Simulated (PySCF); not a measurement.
Sn(H)2(Cl)(OMe) (CH5ClOSn), SMILES [O](C)[SnH2][Cl].

Coordinates come from a PBE0-D3(BJ)/def2-SVP optimisation. The def2 effective core potentials stand for the cores of Sn; spin–orbit coupling is left out. The values are those of a single conformer.

Two levels are set side by side: TDDFT-PBE/def2-SVPD (PySCF) and TDDFT-LC-ωPBE/def2-SVPD (PySCF). Vertical, same geometry. The lowest singlet is HOMO→LUMO 98 % with PBE and HOMO→LUMO 34 %, HOMO→LUMO+1 34 %, HOMO→LUMO+2 16 %, HOMO→LUMO+3 5 % with the other functional; states are paired by order. Differences are taken from unrounded values.

| quantity | TDDFT-LC-ωPBE | TDDFT-PBE | TDDFT-PBE minus TDDFT-LC-ωPBE |
|---|---|---|---|
| lowest singlet excitation (eV) | 6.39 | 4.51 | -1.88 |
| lowest triplet excitation (TDA) (eV) | 5.81 | 4.25 | -1.56 |
| first bright state (f over 0.05) (eV) | 7.41 | 6.02 | -1.40 |
| its oscillator strength | 0.11 | 0.08 | -0.03 |

Functionals without exact exchange tend to place singlet excitations lower, as here. Differences between two approximate levels are no errors against the true value.

Rough cost on one machine, each run with all the roots and properties that it gave: TDDFT-LC-ωPBE against TDDFT-PBE about 6 times.
